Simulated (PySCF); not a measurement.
Isomers of C3H4N2OS, mass 116.004 u with the commonest isotopes. Level of theory: B3LYP/def2-SVPD in PySCF (dipole) on a GFN2-xTB geometry, gas phase. One conformer each, none proved a minimum here; rigid rotors.

Question: Order these by rotational constant B, smallest first.
A. `[CH3:1][S:2][c:3]1[n:4][n:5][cH:6][o:7]1` with C1–S2–C3–N4 0°
B. `[CH3:1][O:2][c:3]1[n:4][n:5][cH:6][s:7]1` with C1–O2–C3–N4 0°
C. `[CH3:1][O:2][c:3]1[cH:4][s:5][n:6][n:7]1` with C1–O2–C3–C4 180°

Answer: C (1575 MHz), A (1669 MHz), B (1918 MHz).

Question: Order these by rotational constant A, smallest first.
A. `[CH3:1][S:2][c:3]1[n:4][n:5][cH:6][o:7]1` with C1–S2–C3–N4 0°
B. `[CH3:1][O:2][c:3]1[cH:4][s:5][n:6][n:7]1` with C1–O2–C3–C4 180°
C. `[CH3:1][O:2][c:3]1[n:4][n:5][cH:6][s:7]1` with C1–O2–C3–N4 0°

Answer: C (5007 MHz), A (6194 MHz), B (7224 MHz).

```json
{"SMILES": "COc1nncs1", "point group": "Cs", "Ia (u·Å²)": "100.93", "Ib (u·Å²)": "263.49", "Ic (u·Å²)": "361.24", "κ": "-0.71", "μa (D)": "0.78", "μb (D)": "1.87", "μc (D)": "0.00"}
{"SMILES": "CSc1nnco1", "point group": "Cs", "Ia (u·Å²)": "81.59", "Ib (u·Å²)": "302.86", "Ic (u·Å²)": "381.26", "κ": "-0.86", "μa (D)": "1.27", "μb (D)": "1.43", "μc (D)": "0.00"}
{"SMILES": "COc1csnn1", "point group": "Cs", "Ia (u·Å²)": "69.96", "Ib (u·Å²)": "320.89", "Ic (u·Å²)": "387.66", "κ": "-0.91", "μa (D)": "0.80", "μb (D)": "2.03", "μc (D)": "0.01"}
```

Cost: 3 timed runs behind this (TDDFT B3LYP/def2-SVPD; inputs of 11 atoms) needed 22 to 41 s of wall time each, on one thread of Arm Neoverse V1 (where recorded). Some hosts were shared with other jobs, which can slow a run.
